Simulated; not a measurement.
The astatine ion At32+, 53 electrons, occupied as [Kr] 4d10 4f7 (the NIST ground configuration).

All-electron calculation, Dirac Kohn-Sham, BLYP, spin-unpolarised, spherical densities, point nucleus; open shells fill j = l - 1/2 first. Program: a radial shooting solver on a logarithmic mesh with Libxc functionals.

Energy parts (hartree):
part                       energy
total                 -22406.5138
kinetic                26552.0148
electron-nucleus      -54838.2957
Hartree                 6252.1647
exchange-correlation    -372.3976

Orbitals (lengths in bohr, moments of r in powers of bohr):
1s1/2: occ. 2; eigenvalue (hartree) -3560.580; <r> 0.01528; <r^4> 2.948e-07; <r^2> 0.0003248; <1/r> 107.4
2s1/2: occ. 2; eigenvalue (hartree) -678.4142; <r> 0.06355; <r^4> 0.00004158; <r^2> 0.004849; <1/r> 26.73
2p1/2: occ. 2; eigenvalue (hartree) -653.9089; <r> 0.05195; <r^4> 0.00002432; <r^2> 0.003393; <1/r> 26.65
2p3/2: occ. 4; eigenvalue (hartree) -558.2795; <r> 0.06125; <r^4> 0.00004098; <r^2> 0.004569; <1/r> 20.81
3s1/2: occ. 2; eigenvalue (hartree) -196.0463; <r> 0.1648; <r^4> 0.001474; <r^2> 0.03122; <1/r> 9.808
3p1/2: occ. 2; eigenvalue (hartree) -185.0191; <r> 0.1555; <r^4> 0.001267; <r^2> 0.02826; <1/r> 9.709
3p3/2: occ. 4; eigenvalue (hartree) -163.3291; <r> 0.1722; <r^4> 0.001848; <r^2> 0.03441; <1/r> 8.180
3d3/2: occ. 4; eigenvalue (hartree) -145.4908; <r> 0.1492; <r^4> 0.001193; <r^2> 0.02608; <1/r> 8.075
3d5/2: occ. 6; eigenvalue (hartree) -140.9271; <r> 0.1542; <r^4> 0.001332; <r^2> 0.02773; <1/r> 7.744
4s1/2: occ. 2; eigenvalue (hartree) -74.46226; <r> 0.3514; <r^4> 0.02741; <r^2> 0.1392; <1/r> 4.339
4p1/2: occ. 2; eigenvalue (hartree) -69.60194; <r> 0.3495; <r^4> 0.02780; <r^2> 0.1388; <1/r> 4.241
4p3/2: occ. 4; eigenvalue (hartree) -63.63616; <r> 0.3792; <r^4> 0.03800; <r^2> 0.1629; <1/r> 3.725
4d3/2: occ. 4; eigenvalue (hartree) -55.80228; <r> 0.3732; <r^4> 0.03824; <r^2> 0.1598; <1/r> 3.573
4d5/2: occ. 6; eigenvalue (hartree) -54.62408; <r> 0.3818; <r^4> 0.04160; <r^2> 0.1669; <1/r> 3.463
4f5/2: occ. 6; eigenvalue (hartree) -44.65988; <r> 0.3607; <r^4> 0.03682; <r^2> 0.1495; <1/r> 3.242
4f7/2: occ. 1; eigenvalue (hartree) -44.34157; <r> 0.3645; <r^4> 0.03815; <r^2> 0.1524; <1/r> 3.202
5s1/2: occ. 0; eigenvalue (hartree) -37.95144; <r> 0.6557; <r^4> 0.3102; <r^2> 0.4794; <1/r> 2.233
5p1/2: occ. 0; eigenvalue (hartree) -35.82299; <r> 0.6674; <r^4> 0.3381; <r^2> 0.4985; <1/r> 2.167
5p3/2: occ. 0; eigenvalue (hartree) -33.75867; <r> 0.7101; <r^4> 0.4304; <r^2> 0.5639; <1/r> 1.976
5d3/2: occ. 0; eigenvalue (hartree) -30.36303; <r> 0.7324; <r^4> 0.5018; <r^2> 0.6039; <1/r> 1.872
5d5/2: occ. 0; eigenvalue (hartree) -29.95215; <r> 0.7439; <r^4> 0.5327; <r^2> 0.6229; <1/r> 1.832

The highest occupied level is 4f7/2 at -1206.6 eV. For comparison, the ionisation energy in NIST's Atomic Spectra Database is 1250 eV (theoretical). In exact Kohn-Sham theory the highest level is minus the ionisation energy, but local and semilocal functionals leave it too shallow, through self-interaction and a potential that decays too fast; potentials with the right tail come closer.

Beside tabulated values, note that spin-unpolarised runs miss the spin-polarisation part of the exchange energy of open shells.

The calculation behind this needed 0.18 s of wall time on one thread (processor not recorded).
